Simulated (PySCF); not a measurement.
Gas-phase reaction: Ge2H6 + 2 Cl2 + Ge2O2 = 4 GeHCl + H2O2

Energies from PySCF, thermal terms from the rigid-rotor harmonic-oscillator model, ideal gas at 1 bar. † marks an energy on the PBE0/def2-TZVP geometry and frequencies; other levels use their own. MP2 and CCSD(T) freeze the core. 6-31G* has spherical d functions here. All species are closed-shell singlets. Ge: all electrons, no relativistic terms. Ge2O2, GeHCl: computed as isolated molecules; such fragments, hydroxides, amides, oligomers or adducts are transient or little studied in the gas. MP2 isn't extrapolated to the basis-set limit. CCSD(T) isn't extrapolated to the basis-set limit.

| level | ΔH°(298 K), kJ |
|---|---|
| CCSD(T)/def2-TZVPP† | 214 |
| HF/6-31G* | ___ |
| MP2/def2-SVP† | ___ |
| MP2/def2-TZVPP† | ___ |
| PBE0/def2-SVP† | 137 |
| PBE0/def2-TZVP | 181 |
| r2SCAN/def2-TZVP† | 206 |
| LDA/def2-TZVP† | 257 |
| ωB97X-V/def2-TZVP† | ___ |

Problem. Complete the blanks.

Solution. 
- HF/6-31G*, ΔH°(298 K), kJ: 69
- MP2/def2-SVP†, ΔH°(298 K), kJ: 205
- MP2/def2-TZVPP†, ΔH°(298 K), kJ: 253
- ωB97X-V/def2-TZVP†, ΔH°(298 K), kJ: 205
